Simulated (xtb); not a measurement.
The aim was a calculation of C$_{7}$H$_{7}$O, doublet, geometry from GFN2-xTB, atoms displaced at random by about 0.06 Å a coordinate with GFN2-xTB (xtb).

Here is a job for xtb.
```
$ xtb mol.xyz --gfn 2 --chrg 0 --uhf 1 --hess --json

# file mol.xyz
15

C     -2.52319349    -0.08913318    -0.80015755
O     -1.35679506    -0.77797048    -1.03046037
C     -0.22031815    -0.23949344    -0.25576845
C      0.91034337    -0.93707892    -0.45331322
C      2.08437774    -0.68869722     0.24657432
C      1.99329331     0.48456710     1.03558734
C      0.87041935     1.33119486     1.29601657
C     -0.43973488     0.87111179     0.52500619
H     -3.27081380    -0.58381327    -1.62884919
H     -2.92764301    -0.06570225     0.04798260
H     -2.47921153     0.96276048    -1.29005503
H      0.94109261    -1.80849483    -0.84282258
H      2.91852510    -1.17273011     0.22959941
H      0.87635426     2.18811254     1.73163772
H     -1.09391400     1.49888510     0.58173411
```

It wrote (shortened):

```
   ID    Z sym.   atoms
    1    6 C      1, 3-8
    2    8 O      2
    3    1 H      9-15

           -------------------------------------------------
          |                Calculation Setup                |
           -------------------------------------------------

           -------------------------------------------------
          |                 G F N 2 - x T B                 |
           -------------------------------------------------

          ...................................................
          :                      SETUP                      :
          :.................................................:
          :  # basis functions                  39          :
          :  # atomic orbitals                  39          :
          :  # shells                           23          :
          :  # electrons                        41          :
          :  max. iterations                   250          :
          :  Hamiltonian                  GFN2-xTB          :
          :  restarted?                      false          :
          :  GBSA solvation                  false          :
          :  PC potential                    false          :
          :  electronic temp.          300.0000000     K    :
          :  accuracy                    1.0000000          :
          :  -> integral cutoff          0.2500000E+02      :
          :  -> integral neglect         0.1000000E-07      :
          :  -> SCF convergence          0.1000000E-05 Eh   :
          :  -> wf. convergence          0.1000000E-03 e    :
          :  Broyden damping             0.4000000          :
          :  net charge                          0          :
          :  unpaired electrons                  1          :
          ...................................................

 iter      E             dE          RMSdq      gap      omega  full diag
   1    -22.7993794 -0.227994E+02  0.471E+00    1.79       0.0  T
   2    -22.8225639 -0.231844E-01  0.265E+00    1.68       1.0  T
   3    -22.8173409  0.522300E-02  0.954E-01    1.88       1.0  T
   4    -22.8236273 -0.628646E-02  0.366E-01    1.70       1.0  T
   5    -22.8254300 -0.180267E-02  0.120E-01    1.75       1.0  T
   6    -22.8255415 -0.111517E-03  0.621E-02    1.77       1.0  T
   7    -22.8255583 -0.167994E-04  0.340E-02    1.74       1.0  T
   8    -22.8255665 -0.815105E-05  0.114E-02    1.76       2.3  T
   9    -22.8255671 -0.588634E-06  0.334E-03    1.76       7.7  T
[...]
         :: total energy             -22.366327851635 Eh    ::
[...]
       1    297.96    -0.42586 ( 99.92%)    -0.52772 (  0.08%)    -0.42594
   ------------------------------------------------------------------------

   temp. (K)  partition function   enthalpy   heat capacity  entropy
                                   cal/mol     cal/K/mol   cal/K/mol   J/K/mol
 298.15  VIB   2.79                 1501.640     14.479      7.078
         ROT  0.278E+06              888.752      2.981     27.889
         INT  0.775E+06             2390.392     17.460     34.967
         TR   0.107E+28             1481.254      4.968     39.905
         TOT                        3871.6462    22.4285    74.8723   313.2657

       T/K    H(0)-H(T)+PV         H(T)/Eh          T*S/Eh         G(T)/Eh
   ------------------------------------------------------------------------
    298.15    0.616986E-02    0.116254E+00    0.355742E-01    0.806801E-01
   ------------------------------------------------------------------------

         :::::::::::::::::::::::::::::::::::::::::::::::::::::
         ::                  THERMODYNAMIC                  ::
         :::::::::::::::::::::::::::::::::::::::::::::::::::::
         :: total free energy         -22.285647718943 Eh   ::
         ::.................................................::
         :: total energy              -22.366327852667 Eh   ::
         :: zero point energy           0.110084522611 Eh   ::
         :: G(RRHO) w/o ZPVE           -0.029404388887 Eh   ::
         :: G(RRHO) contrib.            0.080680133724 Eh   ::
         :::::::::::::::::::::::::::::::::::::::::::::::::::::
imag cut-off (cm-1) :    5.00
 found           10  significant imaginary frequencies
 writing imag mode distorted coords to xtbhess.xyz
 for further optimization.

           -------------------------------------------------
          | TOTAL ENERGY              -22.366327852667 Eh   |
          | TOTAL ENTHALPY            -22.250073469133 Eh   |
          | TOTAL FREE ENERGY         -22.285647718943 Eh   |
          | GRADIENT NORM               0.536060069446 Eh/α |
          | HOMO-LUMO GAP               1.755906714319 eV   |
           -------------------------------------------------
########################################################################
[WARNING] Runtime exception occurred
-1- hessian_numhess: Hessian on incompletely optimized geometry!
########################################################################

normal termination of xtb
```

### Question
Find the mistake and give the fix.

### Answer
--hess was run on a geometry that wasn't optimised. The run ends without an error, but with the wrong result: -22.36633 Eh against -22.50265 Eh for the correct input (85.5 kcal/mol). Signs: gap 1.76 eV in place of 2.57 eV; gradient norm 0.536 Eh/bohr in place of 0.001 Eh/bohr. Mend: use --ohess.
```diff
-$ xtb mol.xyz --gfn 2 --chrg 0 --uhf 1 --hess --json
+$ xtb mol.xyz --gfn 2 --chrg 0 --uhf 1 --ohess --json
```
